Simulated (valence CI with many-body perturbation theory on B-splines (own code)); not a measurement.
## E1 transitions of Ra XXIII

Level of theory: configuration interaction combined with many-body perturbation theory (CI+MBPT): six valence electrons over a frozen Dirac-Fock core [Kr] 4d10 4f14, a basis of 9 s, 9 p, 8 d, 6 f, 3 g, 1 h functions for each j, with the one-electron correlation potential Σ1, the two-electron term Σ2, the three-electron term Σ3, Breit, model QED; selected CI, second order for the rest, scaled by the run's own slope (own B-spline code, finite nucleus).

No measured spectrum was set against this ion. As an estimate, levels hold to about 250 cm⁻¹ or 0.2 % of their energy and the worst to 1 %, as in measured heavy ions of charge 2 to 7; those with d or f electrons hold less well. Among the levels kept, up to 270 cm⁻¹ of a level comes from second order outside the variational space, and about a tenth of that is noise between levels of different J, which matters for small intervals. The list stops below the first excitations out of the core.

Lines 1 to 14 of 14 in falling wavelength, among levels below 105.487 eV, chosen from the strongest by gf and those to the six lowest levels. Wavelengths and rates use the calculated energies, so an error of 2000 cm⁻¹ moves a line at 140.6 nm by 2.8 % and its rate by three times that or more. Electric multipoles are in the length gauge, E1 and E2 with the static RPA response of the core. Weak lines are less certain than strong ones. Lines between different terms over intervals too small for the method are left out, as are lines whose strength nearly cancels. The highest levels of a list are the least certain.

Levels are named by their leading jj configuration (3d3/2^4 stands for four electrons in 3d with j = 3/2), which in mixed levels can hold well under half, so a name can repeat and another be missing.

```
λ vac (nm)                           Upper                           Lower   A (s⁻¹)  S (a.u.) with core polarisation  S without
     140.6              (5s^2 5p3/2^4) J=0  (5s^2 5p1/2^2 5p3/2 5d3/2) J=1  3.88e+04                         5.33e-05   6.45e-05
     31.58  (5s^2 5p1/2^2 5p3/2 5d3/2) J=2        (5s^2 5p1/2 5p3/2^3) J=2  2.14e+07                         1.66e-03   2.07e-03
     30.57  (5s^2 5p1/2^2 5p3/2 5d3/2) J=1        (5s^2 5p1/2 5p3/2^3) J=2  1.61e+08                         6.80e-03   8.33e-03
     30.07  (5s^2 5p1/2^2 5p3/2 5d3/2) J=3        (5s^2 5p1/2 5p3/2^3) J=2  3.84e+06                         3.61e-04   4.13e-04
     29.71  (5s^2 5p1/2^2 5p3/2 5d3/2) J=2        (5s^2 5p1/2 5p3/2^3) J=1  1.98e+07                         1.28e-03   1.56e-03
     28.82  (5s^2 5p1/2^2 5p3/2 5d3/2) J=1        (5s^2 5p1/2 5p3/2^3) J=1  1.58e+07                         5.60e-04   7.21e-04
     28.67  (5s^2 5p1/2^2 5p3/2 5d3/2) J=0        (5s^2 5p1/2 5p3/2^3) J=1  2.71e+07                         3.15e-04   3.65e-04
     25.82  (5s^2 5p1/2^2 5p3/2 5d5/2) J=2        (5s^2 5p1/2 5p3/2^3) J=2  6.21e+08                         2.64e-02   3.25e-02
     24.56  (5s^2 5p1/2^2 5p3/2 5d5/2) J=2        (5s^2 5p1/2 5p3/2^3) J=1  7.53e+08                         2.75e-02   3.38e-02
     14.50  (5s^2 5p1/2^2 5p3/2 5d3/2) J=1      (5s^2 5p1/2^2 5p3/2^2) J=0  2.01e+09                         9.07e-03   1.03e-02
     13.92  (5s^2 5p1/2^2 5p3/2 5d3/2) J=2      (5s^2 5p1/2^2 5p3/2^2) J=2  5.46e+09                         3.63e-02   4.17e-02
     13.72  (5s^2 5p1/2^2 5p3/2 5d3/2) J=1      (5s^2 5p1/2^2 5p3/2^2) J=2  7.88e+09                         3.01e-02   3.41e-02
     13.62  (5s^2 5p1/2^2 5p3/2 5d3/2) J=3      (5s^2 5p1/2^2 5p3/2^2) J=2  6.00e+06                         5.24e-05   4.81e-05
     12.67  (5s^2 5p1/2^2 5p3/2 5d5/2) J=2      (5s^2 5p1/2^2 5p3/2^2) J=2  1.55e+10                         7.78e-02   8.60e-02
```

The calculation behind this needed 7.7 min (wall time) on one thread of Intel Xeon at 2.3 GHz. The host was shared with other jobs.
